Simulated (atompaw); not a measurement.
## PBE PAW (atompaw) dataset for Tm, scalar-relativistic all-electron reference.

* Element: Tm
* Generator: atompaw 4.2.0.5
* Type: PAW
* Functional: PBE
* Relativity: scalar-relativistic
* Frozen core: [Xe] 4f12
* Valence charge: 3
* Reference configuration: 5d1 6s1.75 6p0 (charge +0.25)
* Partial waves: 6s (bound): rc 3.00 bohr; 6s channel at 4.25 Ry: rc 3.00 bohr; 6p (bound, empty): rc 3.00 bohr; 6p channel at 1.1 Ry: rc 1.85 bohr; 5d (bound): rc 2.25 bohr; 5d channel at 4.5 Ry: rc 2.25 bohr
* Local potential: ultrasoft scheme with l = 3 at -0.5 Ry, radius 2.35 bohr
* Core correction: smooth core density matched at 1.95 bohr
* Augmentation charge: sinc compensation charge, radius 2.25 bohr; PAW radius 3.00 bohr; waves and projectors: custom rrkj gramschmidtortho

All-electron outer shells of the reference configuration (PBE, scalar-relativistic, ld1.x):

```
shell  level (eV)  outermost node (bohr)  outermost maximum (bohr)
   5p      -31.91                   0.63                      1.24
   4f      -11.08                      –                      0.49
   6s       -5.78                   1.46                      3.13
   5d       -3.38                   0.71                      1.85
   6p       -2.41                   1.78                      4.22
```

(1) Does this generation succeed?

Answers

(1) No. atompaw 4.2.0.5 stopped with "atompaw: The overlap operator has at least one negative eigenvalue!": the overlap operator built from these waves and projectors is not positive definite.

Time and hardware: the atompaw run behind this lasted 24 s of wall time on one thread (processor not recorded).
